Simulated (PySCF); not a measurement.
# Electric field gradients and quadrupole coupling constants

Compound: C4H10O2Si.
Geometry (GFN2-xTB, Å), atoms numbered from 1 in this order:
```xyz
17
C4H10O2Si angstrom
C      3.057   -0.493    0.111
O      1.696   -0.670    0.407
C      0.905    0.460    0.097
Si    -0.851   -0.043    0.635
C     -1.993   -0.957   -0.613
O     -2.966    0.098   -0.586
C     -2.328    1.112    0.202
H      3.561   -1.421    0.374
H      3.483    0.335    0.692
H      3.207   -0.285   -0.956
H      0.983    0.699   -0.973
H      1.267    1.338    0.651
H     -0.843   -0.575    1.999
H     -1.620   -1.100   -1.633
H     -2.453   -1.893   -0.287
H     -2.985    1.410    1.021
H     -2.127    1.996   -0.412
```

Field gradients from the PBE0/pcSseg-1 density (PySCF, non-relativistic), principal values in atomic units, ordered |Vxx| ≤ |Vyy| ≤ |Vzz|:

```csv
atom,Vxx,Vyy,Vzz
O2,0.0243,2.0610,-2.0852
O6,0.1982,1.9866,-2.1848
```

Find the asymmetry η = (Vxx − Vyy)/Vzz and the couplings χ = eQV/h (234.96 MHz × Q in barn × V in au), with Q(17O) = −0.0256 b.

```
atom          environment  nucleus     η  χzz (MHz)  χxx (MHz)  χyy (MHz)
  O2         ether oxygen      17O  0.98      12.54      -0.15     -12.40
  O6  cyclic ether oxygen      17O  0.82      13.14      -1.19     -11.95
```

At O2 η is above 0.9: Vyy and Vzz are nearly equal in size and opposite in sign, so a small change could swap them and flip the sign of χzz. 

What is Vzz at O6 in SI units (1 au = 9.71736 × 10²¹ V/m²)?

-2.1848 au = -21.230 × 10²¹ V/m².

Were the hydrogens deuterons (Q(2H) = 0.00286 b), χzz would run from 108 kHz (H13) to 206 kHz (H8 and H16).

Geometry: GFN2-xTB, one conformer, isolated molecule. GFN2-xTB bond lengths can be off by several hundredths of an ångström, more for odd bonds, and the gradients follow them. These gradients aren't converged with respect to the basis.

These values come from a run that also computed NMR shieldings. Time: 60 s wall; peak memory 0.80 GiB. Hardware: one thread of an Intel Xeon at 2.50 GHz (shared host).
